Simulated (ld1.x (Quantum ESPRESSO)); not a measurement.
## Transferability test, RRKJ potential for Ac

| Property | Result |
| --- | --- |
| Element | Ac (Z = 89) |
| Generator | ld1.x (Quantum ESPRESSO) 7.5 |
| Type | norm-conserving RRKJ (Kleinman–Bylander form) |
| Functional | PW91 |
| Relativity | scalar-relativistic |
| Frozen core | [Xe] 4f14 5d10 |
| Valence charge | 11 |
| Reference configuration | 5f0 6s2 6p6 6d1 7s1 7p0 (charge +1) |
| Partial waves | 6s (bound): rc 1.60 bohr; 6p (bound): rc 2.65 bohr; 6d (bound): rc 2.60 bohr; 5f (bound, empty): rc 1.20 bohr |
| Local potential | all-electron potential smoothed inside 1.55 bohr (lloc = -1) |
| Core correction | Bessel-smoothed model core inside 0.60 bohr |
| rho0 | 0.005 |

Occupied shells without a wave of their own: 7s. They enter only through the test configuration that unscreens the potential, and ld1.x also counts them in the model core charge.

Energies are relative to the spin-unpolarised reference configuration 5f0 6s2 6p6 6d1 7s1 7p0; without spin polarisation the order of configurations can differ from experiment. Not all tests gave a result: 2 of 7 tests not solved or not reliable. Left out of the table: 5f0 6s2 6p5 6d1 7s2 7p0 (solver errors, printed error +12.4 eV); 5f1 6s2 6p6 6d0 7s2 7p0 (solver errors, printed error +604 eV).

ld1.x takes every shell without a wave as core, so the model core holds the 7s electrons as well and exchange and correlation see them twice. This cancels in the reference configuration, but the file is broken for other ones, and its errors say nothing about a proper core correction.

| valence configuration | charge | ΔE all-electron (eV) | error AE − PS (meV) |
| --- | --- | --- | --- |
| 5f0 6s2 6p6 6d1 7s2 7p0 | 0 | -6.303 | -46 |
| 5f0 6s2 6p6 6d1 7s0 7p0 | +2 | 11.280 | -147 |
| 5f0 6s2 6p6 6d0 7s0 7p0 | +3 | 28.431 | -274 |
| 5f0 6s2 6p6 6d0 7s2 7p0 | +1 | -1.136 | +33 |
| 5f0 6s2 6p6 6d1 7s1.5 7p0 | +0.5 | -3.743 | -3.0 |

Levels in the configuration 5f0 6s2 6p6 6d0 7s2 7p0:

```
level  all-electron (eV)  pseudo (eV)
   6s            -47.738      -47.647
   6p            -27.074      -27.012
   7s             -9.320       -9.292
```

Note: ghost states, extra bound levels that the all-electron valence spectrum of the same l lacks: s at -134.4 eV, p at -19.5 eV. A true bound ghost makes a file unfit for plane-wave use.

Cost: the calculation behind this took 5 s (wall time) on one thread (processor not recorded).
